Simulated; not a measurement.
Two structures of C2H9BrSi, closed shell, reached by relaxing down either side of one saddle point (PBE0-D4/def2-TZVP). Energies are electronic, without zero-point energy. Computed with an electronic-structure code (basis: def2-TZVPP and def2-QZVPP); correlated methods freeze the cores. Filled d shells of the heavier atoms are correlated. The def2 sets are not built for correlating such inner shells, so the correlated values are less sure here. Extrapolation: Hartree–Fock as exp(−7.88 √X), correlation as X^−2.97. First:

| atom | x (Å) | y (Å) | z (Å) |
| --- | --- | --- | --- |
| Si1 | 0.0312 | -0.8296 | 0.2394 |
| C2 | 0.9734 | 0.3765 | 1.3102 |
| H3 | -1.4301 | -0.7306 | 0.5708 |
| H4 | 0.4299 | -2.2291 | 0.5576 |
| C5 | 0.2593 | -0.4844 | -1.5820 |
| H6 | -2.1961 | 0.9451 | 0.2602 |
| Br7 | -2.5082 | 2.3020 | -0.0677 |
| H8 | 0.6500 | 1.4020 | 1.1152 |
| H9 | 2.0457 | 0.3152 | 1.1078 |
| H10 | 0.8177 | 0.1670 | 2.3707 |
| H11 | -0.0762 | 0.5257 | -1.8298 |
| H12 | -0.3093 | -1.1904 | -2.1911 |
| H13 | 1.3126 | -0.5694 | -1.8613 |

Second:

```xyz
13
angstrom
Si -1.4384 -0.9958 -0.4714
C 1.3123 1.1948 1.5855
H -2.3935 -1.9646 -1.0620
H -0.9819 -1.4925 0.8490
C -0.0137 -0.6517 -1.6120
H 0.3125 1.5314 1.3119
Br -2.5763 0.8866 -0.1015
H 1.5992 1.6463 2.5348
H 2.0237 1.4935 0.8152
H 1.3176 0.1094 1.6872
H -0.3702 -0.2633 -2.5679
H 0.5439 -1.5739 -1.7988
H 0.6648 0.0800 -1.1699
```

Problem. Which bonds change from the first to the second?

Solution. C₂H₈Si (C[SiH2]C) + HBr → CH₅BrSi ([CH3][SiH2][Br]) + CH₄; bonds formed: Si1–Br7, C2–H6; bonds broken: Si1–C2, H6–Br7.

Problem. Give the saddle point's structure and its height above each. (Judge from chemistry; the value comes from the calculation.)

Solution. By the calculation: 37.56 kcal/mol above the first and 62.39 kcal/mol above the second (CCSD(T) at an estimated basis limit (MP2 extrapolated from triple and quadruple zeta, plus CCSD(T) − MP2 in triple zeta)).
```
atom    x (Å)    y (Å)    z (Å)
 Si1  -0.3645  -0.7122   0.0592
  C2   0.6593   0.6270   1.4060
  H3  -1.6699  -1.1082   0.6085
  H4   0.6134  -1.7272   0.5642
  C5  -0.0140  -0.5079  -1.7471
  H6  -0.3124   0.9701   0.7339
 Br7  -1.8473   1.7083  -0.2454
  H8   0.6198   1.6665   1.7531
  H9   1.6231   0.4693   0.9256
 H10   0.5066  -0.0225   2.2656
 H11  -0.9395  -0.3308  -2.2941
 H12   0.5015  -1.3962  -2.1228
 H13   0.6237   0.3639  -1.9068
```

No T1 diagnostic of these runs exceeds 0.010.

Labels in which every atom is bracketed show which atoms are joined, not bond orders.

For scale, one of the runs: CCSD(T)/def2-TZVPP, 278 basis functions, launched by `dft run in.yaml --threads 8 --pin off --events-out ev --progress --plain --max-ram 19148MiB`. Hardware: 8 CPU threads of an Arm Neoverse V2, shared host. Wall time 3 min; peak host memory 7.8 GiB.
